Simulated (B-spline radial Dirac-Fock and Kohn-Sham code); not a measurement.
Level of theory: relaxed Dirac-Fock hole states (ΔSCF) with Breit and QED corrections and a finite nucleus; a radial B-spline solver. Free atoms and ions in their tabulated ground configurations, energies from the vacuum level.

Q: Order these levels by binding energy, lowest first.
A. Cs⁶⁺ 3p1/2
B. Yb⁷⁺ 3d3/2
C. Cu 2p1/2
D. Fm⁶⁺ 4d3/2
E. U⁵⁺ 4p1/2
F. Fr⁺ 4p1/2

A: C (958.9 eV), F (1021.6 eV), A (1153.5 eV), D (1172.6 eV), E (1349.3 eV), B (1697.3 eV).

Values without a named source are computed, but for edge energies of neutral atoms, which are taken from tables.
